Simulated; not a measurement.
Results of a calculation; reference values are marked as such.
All-electron atom: Np+ in [Rn] 5f4 6d1 7s1. Code: a radial shooting solver on a logarithmic mesh with Libxc functionals. Model: Dirac Kohn-Sham, LDA (Slater exchange, Perdew-Wang correlation), spin-unpolarised, spherical densities, finite nucleus; open shells fill j = l - 1/2 first; Fermi nuclear charge, rms radius 5.7436 fm.

Radial electron density D(r) = 4 pi r^2 rho(r):

r (bohr)  D(r) (e/bohr)
0.001012          24.61
0.001393          36.82
0.001918          53.55
0.002621          74.41
0.003609          99.17
0.00497           123.5
0.00679           140.6
0.009351          144.7
0.01288           135.4
0.01759           127.1
0.02423           139.6
0.0331            169.6
0.04558           178.4
0.06277           152.2
0.08575           153.1
0.1181            175.4
0.1626            132.7
0.2222            111.3
0.306             125.0
0.4214            72.93
0.5756            42.69
0.7927            33.62
1.092             18.19
1.491             10.72
2.054             5.200
2.828             1.776
3.864            0.6206
5.321            0.1549
7.328           0.01483
10.01         0.0003984

D(r) has 4 maxima, at r = 0.00863, 0.0414, 0.116, 0.287 bohr, and minima at 0.0177, 0.0731, 0.205 bohr, inside which lie 2.07, 10.89, 30.17 electrons.

Cost: the run behind this took 0.21 s of wall time on one thread (processor not recorded).
